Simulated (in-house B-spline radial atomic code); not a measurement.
Binding energies in Cm³⁺

NIST's tabulated ground configuration is [Rn] 5f7; each binding energy is the energy of the ion with one electron taken from that subshell, relaxed, less that of the parent. All numbers are computed (Dirac-Hartree-Fock, average of configuration; Fermi nucleus of rms radius 5.81532 fm) with a B-spline radial code for spherical atoms, not measured. Energies include first-order Breit, QED and recoil terms.

| subshell | X-ray name | binding energy (eV) | -ε (eV) | relaxation (eV) |
| --- | --- | --- | --- | --- |
| 1s | K | 128264 | 129229.1 | 109.1 |
| 2s | L1 | 24566.3 | 24753.4 | 65.5 |
| 2p1/2 | L2 | 23686.7 | 23880.5 | 71.7 |
| 2p3/2 | L3 | 19004.2 | 19136.2 | 64.7 |
| 3s | M1 | 6379.8 | 6443.7 | 37.7 |
| 3p3/2 | M3 | 4881.2 | 4930.1 | 35.5 |
| 3d3/2 | M4 | 4261.4 | 4310.4 | 39.4 |
| 3d5/2 | M5 | 4046.5 | 4091.2 | 38.2 |
| 4s | N1 | 1725.9 | 1750.6 | 18.1 |
| 4p1/2 | N2 | 1543.3 | 1567.7 | 18.3 |
| 4p3/2 | N3 | 1247.8 | 1266.9 | 16.3 |
| 4d3/2 | N4 | 958.7 | 976.9 | 16.7 |
| 4d5/2 | N5 | 905.2 | 922.1 | 16.1 |
| 5s | O1 | 423.8 | 432.9 | 7.6 |
| 5p1/2 | O2 | 348.7 | 357.3 | 7.3 |
| 5p3/2 | O3 | 276.3 | 283.0 | 6.1 |
| 5d3/2 | O4 | 163.6 | 169.0 | 5.3 |
| 5d5/2 | O5 | 152.7 | 157.6 | 5.0 |
| 6s | P1 | 88.94 | 90.68 | 1.42 |
| 6p1/2 | P2 | 64.35 | 65.78 | 1.21 |
| 6p3/2 | P3 | 51.56 | 52.41 | 0.78 |
| 5f | - | 35.05 | 37.45 | 2.54 |

Relaxation = -ε minus the binding energy without Breit, QED and recoil terms.

Emission lines follow as differences of binding energies, with λ = 12398.42 eV·Å / E:

| line | holes | energy (eV) | wavelength (Å) |
| --- | --- | --- | --- |
| K-L3 | 1s → 2p3/2 | 109259.8 | 0.11348 |
| K-L2 | 1s → 2p1/2 | 104577.3 | 0.11856 |
| K-M3 | 1s → 3p3/2 | 123382.8 | 0.10049 |
| L3-M5 | 2p3/2 → 3d5/2 | 14957.7 | 0.8289 |
| L2-M4 | 2p1/2 → 3d3/2 | 19425.3 | 0.63826 |
| L1-M3 | 2s → 3p3/2 | 19685.1 | 0.62984 |
| L3-M1 | 2p3/2 → 3s | 12624.4 | 0.9821 |
| L2-N4 | 2p1/2 → 4d3/2 | 22728.0 | 0.54551 |

Q: What screening constant σ does Moseley's law, E = (3/4)·13.6057 eV·(Z - σ)², need for K-L3?

A: σ = -7.48.

Moseley's non-relativistic formula needs a falling, then negative, screening constant for heavy elements, because relativity binds the 1s electron more strongly than the formula allows.

Q: What does it cost to remove both a 5p3/2 and a 5d3/2 electron?

A: 460.55 eV, which is 20.64 eV more than the two single binding energies together.

Q: What does it cost to remove both a 2s and a 5f electron?

A: 24620 eV, which is 18.39 eV more than the two single binding energies together.

Q: What does it cost to remove both a 4p1/2 and a 6s electron?

A: 1648.8 eV, which is 16.55 eV more than the two single binding energies together.

Cost: 39 timed runs behind this took 2.3 to 3.4 s of wall time each (median 2.9 s), on one thread (processor not recorded).
